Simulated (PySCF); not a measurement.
Isomers of C7H10F2.

All values: PBE0/pcSseg-1 (PySCF) at GFN2-xTB geometries, gas phase, one conformer each.

**Question.** Rank by HOMO–LUMO gap, highest first.
A. `[CH3:1][C:2]1=[CH:3][C@@H:4]([F:5])[CH2:6][CH2:7][C@H:8]1[F:9]` with C2–C3–C4–F5 -142°, C3–C4–C6–C7 51°, C4–C6–C7–C8 -64°, C6–C7–C8–F9 -77°
B. `F[C@]12CCC[C@](F)(C1)C2`
C. `[CH2:1]=[C:2]([CH3:3])/[C:4]([CH3:5])=[CH:6]/[CH:7]([F:8])[F:9]` with C1–C2–C4–C5 20°, C4–C6–C7–F8 -63°
D. `[CH3:1][CH2:2][CH2:3][C:4]1=[CH:5][C:6]([F:7])([F:8])[CH2:9]1` with C1–C2–C3–C4 -65°, C2–C3–C4–C5 116°
E. `[F:1][CH2:2][C@@H:3]1[CH:4]=[CH:5][CH2:6][CH2:7][C@@H:8]1[F:9]` with F1–C2–C3–C4 -67°, C2–C3–C4–C5 -136°, C4–C5–C6–C7 -17°, C5–C6–C7–C8 47°, C6–C7–C8–F9 59°

**Answer.** B (9.90 eV), E (7.64 eV), D (7.52 eV), A (7.39 eV), C (5.87 eV).

**Question.** Rank by HOMO energy, lowest first.
A. `F[C@]12CCC[C@](F)(C1)C2`
B. `[CH3:1][C:2]1=[CH:3][C@@H:4]([F:5])[CH2:6][CH2:7][C@H:8]1[F:9]` with C2–C3–C4–F5 -142°, C3–C4–C6–C7 51°, C4–C6–C7–C8 -64°, C6–C7–C8–F9 -77°
C. `[CH3:1][C@@:2]1([F:3])[CH:4]=[CH:5][C@@H:6]([F:7])[CH2:8][CH2:9]1` with C1–C2–C4–C5 113°, C4–C5–C6–F7 -140°, C5–C6–C8–C9 48°, C6–C8–C9–C2 -62°
D. `[F:1][CH2:2][C@@H:3]1[CH:4]=[CH:5][CH2:6][CH2:7][C@@H:8]1[F:9]` with F1–C2–C3–C4 -67°, C2–C3–C4–C5 -136°, C4–C5–C6–C7 -17°, C5–C6–C7–C8 47°, C6–C7–C8–F9 59°
E. `[CH2:1]=[C:2]([CH3:3])/[C:4]([CH3:5])=[CH:6]/[CH:7]([F:8])[F:9]` with C1–C2–C4–C5 20°, C4–C6–C7–F8 -63°

**Answer.** A (-8.75 eV), C (-7.87 eV), B (-7.59 eV), D (-7.29 eV), E (-7.08 eV).

**Question.** Rank by the highest IAO charge on any atom, highest value first.
A. `[CH3:1][CH2:2][CH2:3][C:4]1=[CH:5][C:6]([F:7])([F:8])[CH2:9]1` with C1–C2–C3–C4 -65°, C2–C3–C4–C5 116°
B. `[CH2:1]=[C:2]([CH3:3])/[C:4]([CH3:5])=[CH:6]/[CH:7]([F:8])[F:9]` with C1–C2–C4–C5 20°, C4–C6–C7–F8 -63°
C. `[F:1][CH2:2][C@@H:3]1[CH:4]=[CH:5][CH2:6][CH2:7][C@@H:8]1[F:9]` with F1–C2–C3–C4 -67°, C2–C3–C4–C5 -136°, C4–C5–C6–C7 -17°, C5–C6–C7–C8 47°, C6–C7–C8–F9 59°
D. `[C@]12(C[C@](CCC2)(C1)F)F`

**Answer.** A (+0.571 e), B (+0.442 e), D (+0.321 e), C (+0.181 e).

All values together:

| SMILES | μ (D) | HOMO (eV) | LUMO (eV) | lowest IAO charge (e) | highest IAO charge (e) | lowest Hirshfeld charge (e) | highest Hirshfeld charge (e) |
| --- | --- | --- | --- | --- | --- | --- | --- |
| C=C(C)/C(C)=C/C(F)F | 2.66 | -7.08 | -1.21 | -0.429 (C) | +0.442 (C) | -0.117 (C) | +0.144 (C) |
| CCCC1=CC(F)(F)C1 | 3.29 | -7.77 | -0.25 | -0.420 (C) | +0.571 (C) | -0.120 (C/F) | +0.176 (C) |
| F[C@]12CCC[C@](F)(C1)C2 | 2.00 | -8.75 | 1.15 | -0.320 (F) | +0.321 (C) | -0.120 (F) | +0.105 (C) |
| C[C@@]1(F)C=C[C@@H](F)CC1 | 0.77 | -7.87 | -0.25 | -0.431 (C) | +0.313 (C) | -0.128 (C) | +0.107 (C) |
| FC[C@@H]1C=CCC[C@@H]1F | 2.14 | -7.29 | 0.35 | -0.338 (F) | +0.181 (C) | -0.119 (F) | +0.070 (C) |
| C[C@@]1(F)CCC=C(F)C1 | 1.79 | -7.17 | 0.51 | -0.437 (C) | +0.328 (C) | -0.129 (C) | +0.113 (C) |
| CC1=C[C@@H](F)CC[C@H]1F | 2.59 | -7.59 | -0.20 | -0.426 (C) | +0.179 (C) | -0.123 (F) | +0.064 (C) |

Conformers: `[CH2:1]=[C:2]([CH3:3])/[C:4]([CH3:5])=[CH:6]/[CH:7]([F:8])[F:9]` with C1–C2–C4–C5 20°, C4–C6–C7–F8 -63°; `[CH3:1][CH2:2][CH2:3][C:4]1=[CH:5][C:6]([F:7])([F:8])[CH2:9]1` with C1–C2–C3–C4 -65°, C2–C3–C4–C5 116°; `[CH3:1][C@@:2]1([F:3])[CH:4]=[CH:5][C@@H:6]([F:7])[CH2:8][CH2:9]1` with C1–C2–C4–C5 113°, C4–C5–C6–F7 -140°, C5–C6–C8–C9 48°, C6–C8–C9–C2 -62°; `[F:1][CH2:2][C@@H:3]1[CH:4]=[CH:5][CH2:6][CH2:7][C@@H:8]1[F:9]` with F1–C2–C3–C4 -67°, C2–C3–C4–C5 -136°, C4–C5–C6–C7 -17°, C5–C6–C7–C8 47°, C6–C7–C8–F9 59°; `[CH3:1][C@@:2]1([F:3])[CH2:4][CH2:5][CH:6]=[C:7]([F:8])[CH2:9]1` with C1–C2–C4–C5 64°, C2–C4–C5–C6 45°, C4–C5–C6–C7 -14°, C6–C7–C9–C2 -16°; `[CH3:1][C:2]1=[CH:3][C@@H:4]([F:5])[CH2:6][CH2:7][C@H:8]1[F:9]` with C2–C3–C4–F5 -142°, C3–C4–C6–C7 51°, C4–C6–C7–C8 -64°, C6–C7–C8–F9 -77°.

Cost: 7 timed runs behind this (PBE0/pcSseg-1 NMR shielding; inputs of 19 atoms) needed 34 to 84 s of wall time each (median 39 s), on one thread of various Arm Neoverse processors. The hosts were shared with other jobs.
